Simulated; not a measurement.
**Nudged elastic band run: C2H8AlNSi**

Input:

```yaml
crystal:
  periodic: [false, false, false]
  atoms:
    - { symbol: C, position_ang: [-1.513024, 0.196494, 1.096734] }
    - { symbol: "N", position_ang: [-0.607617, 0.792376, 0.174851] }
    - { symbol: Al, position_ang: [0.306773, 1.898746, -0.772313] }
    - { symbol: C, position_ang: [0.105351, -0.018008, -0.88129] }
    - { symbol: Si, position_ang: [1.422317, -1.231014, -0.352927] }
    - { symbol: H, position_ang: [-2.355821, -0.295621, 0.588625] }
    - { symbol: H, position_ang: [-1.028424, -0.56523, 1.72423] }
    - { symbol: H, position_ang: [-1.927655, 0.957604, 1.763968] }
    - { symbol: H, position_ang: [0.718955, 3.373409, -1.052289] }
    - { symbol: H, position_ang: [-0.567123, -0.433709, -1.646686] }
    - { symbol: H, position_ang: [0.92114, -2.403612, 0.417084] }
    - { symbol: H, position_ang: [2.119593, -1.759975, -1.55407] }
    - { symbol: H, position_ang: [2.426035, -0.546262, 0.508883] }
basis:
  gaussian: { orbitals: def2-SVP }
hamiltonian:
  xc: { name: BHLYP }
neb:
  order_check: false
  images: 7
  f_tol: 0.05
  max_iterations: 60
  final_atoms:
    - { symbol: C, position_ang: [-1.7749617, 0.96092705, 0.51989048] }
    - { symbol: "N", position_ang: [-0.59450863, 0.0900672, 0.76759355] }
    - { symbol: Al, position_ang: [-0.19607877, 1.58823477, -0.4312202] }
    - { symbol: C, position_ang: [-0.02778497, -0.36667483, -0.53009568] }
    - { symbol: Si, position_ang: [1.63216665, -1.20653384, -0.44319258] }
    - { symbol: H, position_ang: [-2.61382337, 0.43725532, 0.04813707] }
    - { symbol: H, position_ang: [-2.09496787, 1.45044265, 1.44195231] }
    - { symbol: H, position_ang: [-0.63598985, -0.56767739, 1.5337814] }
    - { symbol: H, position_ang: [0.74965616, 2.83558606, -0.47559417] }
    - { symbol: H, position_ang: [-0.74917118, -0.93313729, -1.13396227] }
    - { symbol: H, position_ang: [1.61930063, -2.44768296, 0.38044737] }
    - { symbol: H, position_ang: [2.05659498, -1.57316315, -1.81593711] }
    - { symbol: H, position_ang: [2.65006793, -0.30244558, 0.15299981] }
  initial_path:
    images:
      - { positions_ang: [[-1.513024, 0.196494, 1.096734], [-0.607617, 0.792376, 0.174851], [0.306773, 1.898746, -0.772313], [0.105351, -0.018008, -0.88129], [1.422317, -1.231014, -0.352927], [-2.355821, -0.295621, 0.588625], [-1.028424, -0.56523, 1.72423], [-1.927655, 0.957604, 1.763968], [0.718955, 3.373409, -1.052289], [-0.567123, -0.433709, -1.646686], [0.92114, -2.403612, 0.417084], [2.119593, -1.759975, -1.55407], [2.426035, -0.546262, 0.508883]] }
      - { positions_ang: [[-1.58951051, 0.22716329, 1.06425135], [-0.56066367, 0.68968227, 0.31345761], [0.23250421, 1.83278771, -0.75637327], [0.08565528, -0.07917428, -0.79556686], [1.4734742, -1.19912188, -0.37245248], [-2.38423436, -0.09760343, 0.44655499], [-1.30126957, -0.57313962, 1.65167546], [-1.69200219, 0.94969628, 1.77064455], [0.76050491, 3.26203106, -1.06642743], [-0.64096965, -0.53518676, -1.48866101], [1.05571102, -2.40443351, 0.37641073], [2.13867576, -1.63758211, -1.60192228], [2.44262458, -0.46992102, 0.47320864]] }
      - { positions_ang: [[-1.66599702, 0.25783258, 1.03176869], [-0.51371033, 0.58698853, 0.45206423], [0.15823541, 1.76682943, -0.74043353], [0.06595955, -0.14034056, -0.70984372], [1.5246314, -1.16722976, -0.39197796], [-2.41264772, 0.10041414, 0.30448498], [-1.57411515, -0.58104925, 1.57912091], [-1.45634938, 0.94178856, 1.7773211], [0.80205481, 3.15065313, -1.08056586], [-0.71481629, -0.63666453, -1.33063603], [1.19028203, -2.40525502, 0.33573745], [2.15775852, -1.51518921, -1.64977456], [2.45921416, -0.39358004, 0.43753429]] }
      - { positions_ang: [[-1.74248353, 0.28850187, 0.99928604], [-0.466757, 0.4842948, 0.59067084], [0.08396662, 1.70087114, -0.7244938], [0.04626383, -0.20150684, -0.62412058], [1.5757886, -1.13533764, -0.41150344], [-2.44106108, 0.29843171, 0.16241497], [-1.84696072, -0.58895887, 1.50656637], [-1.22069657, 0.93388083, 1.78399766], [0.84360472, 3.03927519, -1.09470429], [-0.78866294, -0.73814229, -1.17261104], [1.32485305, -2.40607653, 0.29506418], [2.17684127, -1.39279632, -1.69762684], [2.47580375, -0.31723906, 0.40185993]] }
      - { positions_ang: [[-1.81897004, 0.31917116, 0.96680338], [-0.41980366, 0.38160106, 0.72927746], [0.00969783, 1.63491286, -0.70855406], [0.0265681, -0.26267312, -0.53839744], [1.6269458, -1.10344551, -0.43102892], [-2.46947444, 0.49644929, 0.02034496], [-2.11980629, -0.59686849, 1.43401182], [-0.98504376, 0.92597311, 1.79067421], [0.88515462, 2.92789726, -1.10884271], [-0.86250958, -0.83962005, -1.01458605], [1.45942406, -2.40689804, 0.25439091], [2.19592403, -1.27040343, -1.74547912], [2.49239333, -0.24089808, 0.36618558]] }
      - { positions_ang: [[-1.80796795, 0.47961013, 0.85507516], [-0.4634799, 0.30871759, 0.73885648], [-0.04174632, 1.62324333, -0.63922059], [0.01297983, -0.28867355, -0.536322], [1.62825101, -1.1292176, -0.43406984], [-2.50556168, 0.48165079, 0.02729299], [-2.11359669, -0.08504071, 1.43599695], [-0.89778028, 0.55256049, 1.72645101], [0.85128001, 2.90481946, -0.95053058], [-0.83417498, -0.86299936, -1.04443011], [1.49939321, -2.41709427, 0.28590502], [2.16109177, -1.34609336, -1.76309362], [2.53181198, -0.25628496, 0.31288914]] }
      - { positions_ang: [[-1.79696587, 0.6400491, 0.74334693], [-0.50715615, 0.23583413, 0.7484355], [-0.09319047, 1.61157381, -0.56988713], [-0.00060844, -0.31467397, -0.53424656], [1.62955623, -1.15498968, -0.43711075], [-2.54164891, 0.4668523, 0.03424102], [-2.10738708, 0.42678708, 1.43798207], [-0.81051681, 0.17914786, 1.66222781], [0.81740539, 2.88174166, -0.79221844], [-0.80584038, -0.88637867, -1.07427416], [1.53936235, -2.4272905, 0.31741914], [2.12625951, -1.42178329, -1.78070812], [2.57123063, -0.27167183, 0.25959269]] }
      - { positions_ang: [[-1.78596378, 0.80048808, 0.6316187], [-0.55083239, 0.16295066, 0.75801452], [-0.14463462, 1.59990429, -0.50055366], [-0.0141967, -0.3406744, -0.53217112], [1.63086144, -1.18076176, -0.44015166], [-2.57773614, 0.45205381, 0.04118904], [-2.10117748, 0.93861486, 1.43996719], [-0.72325333, -0.19426476, 1.5980046], [0.78353077, 2.85866386, -0.6339063], [-0.77750578, -0.90975798, -1.10411821], [1.57933149, -2.43748673, 0.34893326], [2.09142724, -1.49747322, -1.79832261], [2.61064928, -0.28705871, 0.20629625]] }
      - { positions_ang: [[-1.7749617, 0.96092705, 0.51989048], [-0.59450863, 0.0900672, 0.76759355], [-0.19607877, 1.58823477, -0.4312202], [-0.02778497, -0.36667483, -0.53009568], [1.63216665, -1.20653384, -0.44319258], [-2.61382337, 0.43725532, 0.04813707], [-2.09496787, 1.45044265, 1.44195231], [-0.63598985, -0.56767739, 1.5337814], [0.74965616, 2.83558606, -0.47559417], [-0.74917118, -0.93313729, -1.13396227], [1.61930063, -2.44768296, 0.38044737], [2.05659498, -1.57316315, -1.81593711], [2.65006793, -0.30244558, 0.15299981]] }
```

Command:

```bash
$ dft run input.yaml --threads 2 --pin off --max-ram 3072MiB --backend cpu --events-out ev --progress --plain --runs-dir out
```

Output, in part (warnings, iteration lines):

```
NEB end point (image 0): max|allowed force component| = 1.220e-2 eV/Å (the criterion of neb.relax_end_points is 1.000e-2)
NEB end point (image 8): max|allowed force component| = 1.306e-2 eV/Å (the criterion of neb.relax_end_points is 1.000e-2)
NEB iter   1: max|band force component| = 2.423e1 eV/Å  barrier→ = 7.4311 eV  barrier← = 7.4781 eV  Δτ_max = 0.2000 Å  (263 SCF iters)
NEB iter   2: max|band force component| = 3.005e0 eV/Å  barrier→ = 5.0458 eV  barrier← = 5.0928 eV  Δτ_max = 0.2000 Å  (224 SCF iters)
NEB iter   3: max|band force component| = 2.000e0 eV/Å  barrier→ = 4.4026 eV  barrier← = 4.4496 eV  Δτ_max = 0.1981 Å  (222 SCF iters)
NEB iter   4: max|band force component| = 9.130e-1 eV/Å  barrier→ = 3.8930 eV  barrier← = 3.9400 eV  Δτ_max = 0.2000 Å  (222 SCF iters)
NEB iter   5: max|band force component| = 1.270e0 eV/Å  barrier→ = 3.3845 eV  barrier← = 3.4315 eV  Δτ_max = 0.1002 Å  (225 SCF iters)
NEB iter   6: max|band force component| = 9.238e-1 eV/Å  barrier→ = 3.1501 eV  barrier← = 3.1971 eV  Δτ_max = 0.1003 Å  (221 SCF iters)
NEB iter   7: max|band force component| = 6.668e-1 eV/Å  barrier→ = 3.0181 eV  barrier← = 3.0651 eV  Δτ_max = 0.1004 Å  (222 SCF iters)
NEB iter   8: max|band force component| = 6.228e-1 eV/Å  barrier→ = 2.8943 eV  barrier← = 2.9413 eV  Δτ_max = 0.2000 Å  (219 SCF iters)
NEB iter   9: max|band force component| = 6.569e-1 eV/Å  barrier→ = 2.5781 eV  barrier← = 2.6251 eV  Δτ_max = 0.0998 Å  (216 SCF iters)
NEB iter  10: max|band force component| = 6.953e-1 eV/Å  barrier→ = 2.5319 eV  barrier← = 2.5789 eV  Δτ_max = 0.0500 Å  (222 SCF iters)
NEB iter  11: max|band force component| = 7.581e-1 eV/Å  barrier→ = 2.5206 eV  barrier← = 2.5676 eV  Δτ_max = 0.0499 Å  (213 SCF iters)
NEB iter  12: max|band force component| = 8.731e-1 eV/Å  barrier→ = 2.5518 eV  barrier← = 2.5989 eV  Δτ_max = 0.1002 Å  (213 SCF iters)
NEB iter  13: max|band force component| = 9.702e-1 eV/Å  barrier→ = 2.7684 eV  barrier← = 2.8154 eV  Δτ_max = 0.1981 Å  (218 SCF iters)
NEB iter  14: max|band force component| = 1.465e0 eV/Å  barrier→ = 2.8323 eV  barrier← = 2.8793 eV  Δτ_max = 0.1001 Å  (220 SCF iters)
NEB iter  15: max|band force component| = 1.569e0 eV/Å  barrier→ = 2.7655 eV  barrier← = 2.8125 eV  Δτ_max = 0.1001 Å  (218 SCF iters)
NEB iter  16: max|band force component| = 1.903e0 eV/Å  barrier→ = 2.6445 eV  barrier← = 2.6916 eV  Δτ_max = 0.1996 Å  (216 SCF iters)
NEB iter  17: max|band force component| = 1.298e0 eV/Å  barrier→ = 2.8353 eV  barrier← = 2.8824 eV  Δτ_max = 0.2000 Å  (215 SCF iters)
NEB iter  18: max|band force component| = 1.367e0 eV/Å  barrier→ = 2.6071 eV  barrier← = 2.6542 eV  Δτ_max = 0.1001 Å  (213 SCF iters)
NEB iter  19: max|band force component| = 1.230e0 eV/Å  barrier→ = 2.5358 eV  barrier← = 2.5828 eV  Δτ_max = 0.1009 Å  (222 SCF iters)
NEB iter  20: max|band force component| = 8.044e-1 eV/Å  barrier→ = 2.3121 eV  barrier← = 2.3592 eV  Δτ_max = 0.1010 Å  (221 SCF iters)
NEB iter  21: max|band force component| = 1.025e0 eV/Å  barrier→ = 2.0189 eV  barrier← = 2.0659 eV  Δτ_max = 0.0500 Å  (216 SCF iters)
NEB iter  22: max|band force component| = 1.170e0 eV/Å  barrier→ = 1.8892 eV  barrier← = 1.9363 eV  Δτ_max = 0.0500 Å  (223 SCF iters)
NEB iter  23: max|band force component| = 1.478e0 eV/Å  barrier→ = 1.7699 eV  barrier← = 1.8170 eV  Δτ_max = 0.0998 Å  (222 SCF iters)
NEB iter  24: max|band force component| = 1.538e0 eV/Å  barrier→ = 1.5842 eV  barrier← = 1.6313 eV  Δτ_max = 0.1993 Å  (215 SCF iters)
NEB iter  25: max|band force component| = 6.904e-1 eV/Å  barrier→ = 1.4996 eV  barrier← = 1.5466 eV  Δτ_max = 0.2000 Å  (220 SCF iters)
NEB iter  26: max|band force component| = 3.585e0 eV/Å  barrier→ = 1.3723 eV  barrier← = 1.4193 eV  Δτ_max = 0.1000 Å  (218 SCF iters)
NEB iter  27: max|band force component| = 6.714e-1 eV/Å  barrier→ = 1.2351 eV  barrier← = 1.2821 eV  Δτ_max = 0.1994 Å  (219 SCF iters)
NEB iter  28: max|band force component| = 1.530e0 eV/Å  barrier→ = 1.2498 eV  barrier← = 1.2969 eV  Δτ_max = 0.1001 Å  (211 SCF iters)
NEB iter  29: max|band force component| = 6.658e-1 eV/Å  barrier→ = 1.0908 eV  barrier← = 1.1378 eV  Δτ_max = 0.1999 Å  (207 SCF iters)
NEB iter  30: max|band force component| = 5.407e-1 eV/Å  barrier→ = 1.0964 eV  barrier← = 1.1434 eV  Δτ_max = 0.1986 Å  (213 SCF iters)
NEB iter  31: max|band force component| = 1.400e0 eV/Å  barrier→ = 1.2459 eV  barrier← = 1.2930 eV  Δτ_max = 0.0997 Å  (219 SCF iters)
NEB iter  32: max|band force component| = 4.994e-1 eV/Å  barrier→ = 1.2151 eV  barrier← = 1.2621 eV  CI = image 4  Δτ_max = 0.1997 Å  (208 SCF iters)
NEB iter  33: max|band force component| = 5.726e-1 eV/Å  barrier→ = 1.1786 eV  barrier← = 1.2256 eV  CI = image 4  Δτ_max = 0.1998 Å  (212 SCF iters)
NEB iter  34: max|band force component| = 1.135e0 eV/Å  barrier→ = 1.2908 eV  barrier← = 1.3378 eV  CI = image 4  Δτ_max = 0.0999 Å  (219 SCF iters)
NEB iter  35: max|band force component| = 1.658e0 eV/Å  barrier→ = 1.3697 eV  barrier← = 1.4167 eV  CI = image 4  Δτ_max = 0.2000 Å  (212 SCF iters)
NEB iter  36: max|band force component| = 1.795e0 eV/Å  barrier→ = 1.4637 eV  barrier← = 1.5107 eV  CI = image 4  Δτ_max = 0.2000 Å  (207 SCF iters)
NEB iter  37: max|band force component| = 2.068e0 eV/Å  barrier→ = 1.5848 eV  barrier← = 1.6318 eV  CI = image 4  Δτ_max = 0.2000 Å  (209 SCF iters)
NEB iter  38: max|band force component| = 2.130e0 eV/Å  barrier→ = 1.7163 eV  barrier← = 1.7633 eV  CI = image 4  Δτ_max = 0.1997 Å  (204 SCF iters)
NEB iter  39: max|band force component| = 2.366e0 eV/Å  barrier→ = 1.8561 eV  barrier← = 1.9031 eV  CI = image 4  Δτ_max = 0.1997 Å  (211 SCF iters)
NEB iter  40: max|band force component| = 2.661e0 eV/Å  barrier→ = 2.0397 eV  barrier← = 2.0867 eV  CI = image 4  Δτ_max = 0.2000 Å  (209 SCF iters)
NEB iter  41: max|band force component| = 3.183e0 eV/Å  barrier→ = 2.3083 eV  barrier← = 2.3554 eV  CI = image 4  Δτ_max = 0.2000 Å  (214 SCF iters)
NEB iter  42: max|band force component| = 3.126e0 eV/Å  barrier→ = 2.7920 eV  barrier← = 2.8391 eV  CI = image 4  Δτ_max = 0.2000 Å  (205 SCF iters)
NEB iter  43: max|band force component| = 2.888e0 eV/Å  barrier→ = 3.3334 eV  barrier← = 3.3804 eV  CI = image 4  Δτ_max = 0.2000 Å  (209 SCF iters)
NEB iter  44: max|band force component| = 2.292e0 eV/Å  barrier→ = 3.7173 eV  barrier← = 3.7643 eV  CI = image 4  Δτ_max = 0.2000 Å  (214 SCF iters)
NEB iter  45: max|band force component| = 1.575e0 eV/Å  barrier→ = 4.1632 eV  barrier← = 4.2102 eV  CI = image 4  Δτ_max = 0.2000 Å  (218 SCF iters)
NEB iter  46: max|band force component| = 1.126e0 eV/Å  barrier→ = 4.1529 eV  barrier← = 4.1999 eV  CI = image 4  Δτ_max = 0.2000 Å  (214 SCF iters)
NEB iter  47: max|band force component| = 1.295e0 eV/Å  barrier→ = 4.0601 eV  barrier← = 4.1071 eV  CI = image 4  Δτ_max = 0.1001 Å  (202 SCF iters)
NEB iter  48: max|band force component| = 9.576e-1 eV/Å  barrier→ = 4.0374 eV  barrier← = 4.0845 eV  CI = image 4  Δτ_max = 0.2000 Å  (210 SCF iters)
NEB iter  49: max|band force component| = 6.670e-1 eV/Å  barrier→ = 3.9678 eV  barrier← = 4.0148 eV  CI = image 4  Δτ_max = 0.2000 Å  (200 SCF iters)
NEB iter  50: max|band force component| = 1.321e0 eV/Å  barrier→ = 3.8478 eV  barrier← = 3.8948 eV  CI = image 4  Δτ_max = 0.2000 Å  (204 SCF iters)
NEB iter  51: max|band force component| = 2.164e0 eV/Å  barrier→ = 3.6735 eV  barrier← = 3.7206 eV  CI = image 4  Δτ_max = 0.1975 Å  (209 SCF iters)
NEB iter  52: max|band force component| = 1.523e0 eV/Å  barrier→ = 3.6867 eV  barrier← = 3.7337 eV  CI = image 4  Δτ_max = 0.2000 Å  (212 SCF iters)
NEB iter  53: max|band force component| = 1.529e0 eV/Å  barrier→ = 3.5462 eV  barrier← = 3.5932 eV  CI = image 4  Δτ_max = 0.2000 Å  (203 SCF iters)
NEB iter  54: max|band force component| = 1.300e0 eV/Å  barrier→ = 3.4192 eV  barrier← = 3.4662 eV  CI = image 4  Δτ_max = 0.2000 Å  (207 SCF iters)
NEB iter  55: max|band force component| = 9.783e-1 eV/Å  barrier→ = 3.2392 eV  barrier← = 3.2862 eV  CI = image 4  Δτ_max = 0.2000 Å  (211 SCF iters)
NEB iter  56: max|band force component| = 9.145e-1 eV/Å  barrier→ = 3.1104 eV  barrier← = 3.1574 eV  CI = image 4  Δτ_max = 0.2000 Å  (207 SCF iters)
NEB iter  57: max|band force component| = 8.548e-1 eV/Å  barrier→ = 3.0130 eV  barrier← = 3.0600 eV  CI = image 4  Δτ_max = 0.2000 Å  (211 SCF iters)
NEB iter  58: max|band force component| = 6.040e-1 eV/Å  barrier→ = 2.9524 eV  barrier← = 2.9994 eV  CI = image 4  Δτ_max = 0.2000 Å  (204 SCF iters)
NEB iter  59: max|band force component| = 4.783e-1 eV/Å  barrier→ = 2.9365 eV  barrier← = 2.9835 eV  CI = image 4  Δτ_max = 0.2000 Å  (210 SCF iters)
NEB iter  60: max|band force component| = 4.525e-1 eV/Å  barrier→ = 2.9333 eV  barrier← = 2.9803 eV  CI = image 4  Δτ_max = 0.2000 Å  (202 SCF iters)
Error: NEB band did not converge after 60 iterations: max|band force component| = 4.53e-1 eV/Å (threshold 5.0e-2); raise `neb.max_iterations` in a new run, which can start from the last band evaluated (`neb.initial_path`, with `crystal.atoms` and `neb.final_atoms` set to its first and last images), …
```

It did not converge within its limit. The band didn't meet its force threshold, so its energies are provisional: the largest band force was still 0.45 eV/Å, and over the last iterations the top moved between 2.93 and 2.95 eV. Neighbouring images lie up to 3.2 Å apart, so the band is torn or far too coarse. The orbitals stay closed-shell, which can raise the energy where a bond breaks towards radicals; this wasn't checked here.

Final band (atoms are numbered from 1 in the order of the input):

```json
{"image": "0", "path coordinate (Å)": "0.00", "energy (eV)": "0.00", "C1–H8 (Å)": "1.09", "C1–Al3 (Å)": "3.11", "N2–H8 (Å)": "2.07"}
{"image": "1", "path coordinate (Å)": "3.24", "energy (eV)": "0.11", "C1–H8 (Å)": "1.10", "C1–Al3 (Å)": "3.11", "N2–H8 (Å)": "2.11"}
{"image": "2", "path coordinate (Å)": "6.48", "energy (eV)": "0.06", "C1–H8 (Å)": "1.10", "C1–Al3 (Å)": "3.11", "N2–H8 (Å)": "2.10"}
{"image": "3", "path coordinate (Å)": "9.72", "energy (eV)": "0.05", "C1–H8 (Å)": "1.10", "C1–Al3 (Å)": "3.13", "N2–H8 (Å)": "2.10"}
{"image": "4", "path coordinate (Å)": "12.95", "energy (eV)": "2.93", "C1–H8 (Å)": "1.17", "C1–Al3 (Å)": "2.05", "N2–H8 (Å)": "1.38"}
{"image": "5", "path coordinate (Å)": "14.81", "energy (eV)": "0.04", "C1–H8 (Å)": "2.18", "C1–Al3 (Å)": "1.95", "N2–H8 (Å)": "1.01"}
{"image": "6", "path coordinate (Å)": "16.67", "energy (eV)": "0.89", "C1–H8 (Å)": "2.16", "C1–Al3 (Å)": "1.94", "N2–H8 (Å)": "1.01"}
{"image": "7", "path coordinate (Å)": "18.53", "energy (eV)": "0.90", "C1–H8 (Å)": "2.17", "C1–Al3 (Å)": "1.96", "N2–H8 (Å)": "1.01"}
{"image": "8", "path coordinate (Å)": "20.34", "energy (eV)": "-0.05", "C1–H8 (Å)": "2.16", "C1–Al3 (Å)": "1.95", "N2–H8 (Å)": "1.01"}
```

The run took 9.1 min on 2 threads of AMD EPYC 9R45 96-Core Processor (Zen 5) (shared host), peak memory 0.3 GiB.
